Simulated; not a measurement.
Results of a calculation; reference values are marked as such.
Q: Code: a radial shooting solver on a logarithmic mesh with Libxc functionals. Model: non-relativistic Kohn-Sham, exchange-only LDA, spin-unpolarised, spherical densities, point nucleus. Response by self-consistent Sternheimer equations with the Hartree and adiabatic exchange-only LDA kernel. For heavy and open-shell atoms this level of theory can miss by tens of per cent. Estimate the static dipole polarisabilities of Db2+ ([Rn] 5f14 6d2 7s1) and Sn ([Kr] 4d10 5s2 5p2) and the C6 coefficients of the three pairs.

A: alpha = 41.02 and 74.01 bohr^3; C6 = 325.8 (Db2+-Db2+), 516.5 (Db2+-Sn), 840.2 (Sn-Sn) hartree bohr^6.

Of two timed runs behind this, the shorter took 0.74 s of wall time and the longer 1.4 s, on one thread (processor not recorded).
